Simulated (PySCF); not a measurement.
Geometry (Å), X unknown:
```
atom      x      y      z
  X1  -0.29   0.02  -0.23
  C2  -0.66   2.16  -0.70
  C3  -2.19  -0.84   0.53
  C4   0.20  -0.99  -2.15
  O5   1.17  -0.15   1.04
 Si6   2.41  -0.30   2.14
  H7   0.24   2.68  -1.05
  H8  -1.05   2.72   0.17
  H9  -1.42   2.24  -1.51
 H10  -2.10  -1.42   1.47
 H11  -2.93  -0.04   0.71
 H12  -2.63  -1.52  -0.23
 H13   0.51  -2.04  -2.01
 H14  -0.69  -1.00  -2.81
 H15   1.01  -0.47  -2.70
 H16   2.06   0.41   3.40
 H17   3.66   0.29   1.57
 H18   2.65  -1.74   2.44
```

Total charge 0, multiplicity 1, PBE0-D3(BJ)/def2-SVP geometry.

GIAO shieldings of the other atoms, PBE0, x2c-TZVPall-2c with free s on X and pcSseg-1 elsewhere, two-component X2C with screened spin–orbit coupling, gas phase (PySCF).

```csv
atoms,spin-free (ppm),with spin–orbit (ppm)
O5,109.6,77.8
C2/C3/C4,153.2,119.8
H7/H8/H9/H10/H11/H12/H13/H14/H15,30.66,30.80
H16/H17/H18,26.04,25.76
```

The difference holds spin–orbit coupling.

Question: What is X, and roughly what is its own shielding with spin–orbit coupling?

Answer: X is hafnium (Hf); σ = 4628 ppm at X1. The compound is (Me)3Hf-O-SiH3.

Time and hardware: of two timed runs behind this (inputs of 18 atoms), the shorter took 2.5 min of wall time and the longer 9.9 min, on one thread of Arm Neoverse V1. The hosts were shared with other jobs, which can slow a run.
